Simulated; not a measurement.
All-electron atom: Pb X in [Xe] 4f14 5d5 (the NIST ground configuration). All-electron calculation, non-relativistic Kohn-Sham, LDA (Slater exchange, Perdew-Wang correlation), spin-unpolarised, spherical densities, point nucleus; relativity is left out, which matters for an element this heavy. Program: a radial shooting solver on a logarithmic mesh with Libxc functionals.

Normalised radial functions P(r) = r R(r), r in bohr:

r              4s       4d       5s
0.001703   0.1733   0.0001   0.0826
0.001967   0.1957   0.0001   0.0932
0.002272   0.2201   0.0002   0.1048
0.002624   0.2465   0.0002   0.1174
0.00303    0.2747   0.0004   0.1308
0.003528   0.3059   0.0006   0.1457
0.004074   0.3363   0.0009   0.1602
0.004705   0.3664   0.0014   0.1745
0.005434   0.3951   0.0020   0.1882
0.006326   0.4219   0.0031   0.2009
0.007306   0.4418   0.0047   0.2104
0.008437   0.4535   0.0071   0.2159
0.009744   0.4538   0.0105   0.2160
0.01125    0.4391   0.0155   0.2088
0.0131     0.4027   0.0233   0.1914
0.01513    0.3447   0.0340   0.1636
0.01747    0.2604   0.0492   0.1233
0.02018    0.1484   0.0705   0.0698
0.02349    0.0012   0.1018  -0.0006
0.02713   -0.1605   0.1424  -0.0777
0.03133   -0.3336   0.1963  -0.1602
0.03618   -0.5018   0.2660  -0.2400
0.04179   -0.6426   0.3533  -0.3064
0.04865   -0.7315   0.4651  -0.3472
0.05618   -0.7294   0.5870  -0.3439
0.06489   -0.6197   0.7176  -0.2885
0.07494   -0.3926   0.8445  -0.1767
0.08724   -0.0402   0.9535  -0.0054
0.1007     0.3552   1.0066   0.1839
0.1164     0.7357   0.9819   0.3614
0.1344     1.0075   0.8530   0.4793
0.1552     1.0789   0.6033   0.4920
0.1807     0.8709   0.2115   0.3610
0.2086     0.4078  -0.2509   0.1085
0.241     -0.2348  -0.7455  -0.2154
0.2783    -0.9164  -1.1980  -0.5211
0.324     -1.5007  -1.5474  -0.7108
0.3741    -1.7969  -1.7011  -0.6828
0.4321    -1.7998  -1.6672  -0.4314
0.499     -1.5575  -1.4733  -0.0059
0.5763    -1.1772  -1.1775   0.4887
0.6709    -0.7571  -0.8317   0.9464
0.7748    -0.4316  -0.5353   1.2111
0.8948    -0.2117  -0.3065   1.2648
1.033     -0.0881  -0.1543   1.1287
1.203     -0.0286  -0.0639   0.8587
1.389     -0.0080  -0.0235   0.5742
1.605     -0.0018  -0.0072   0.3316
1.853     -0.0003  -0.0018   0.1632
2.14      0.0000  -0.0003   0.0673
2.491     0.0000  0.0000   0.0212
2.877     0.0000  0.0000   0.0056
3.323     0.0000  0.0000   0.0011
3.838     0.0000  0.0000   0.0002
4.468     0.0000  0.0000   0.0000
5.16      0.0000  0.0000   0.0000
5.959     0.0000  0.0000   0.0000

4s: eigenvalue -843.96 eV, 3 radial nodes at r = 0.0235, 0.0886, 0.229 bohr, <r> = 0.427 bohr, 90 % of the charge inside 0.610 bohr. 4d: eigenvalue -552.11 eV, 1 radial node at r = 0.193 bohr, <r> = 0.433 bohr, 90 % of the charge inside 0.643 bohr. 5s: eigenvalue -250.33 eV, 4 radial nodes at r = 0.0235, 0.0876, 0.219, 0.500 bohr, <r> = 0.920 bohr, 90 % of the charge inside 1.30 bohr.

Run time: the run behind this needed 0.13 s on one thread (processor not recorded).
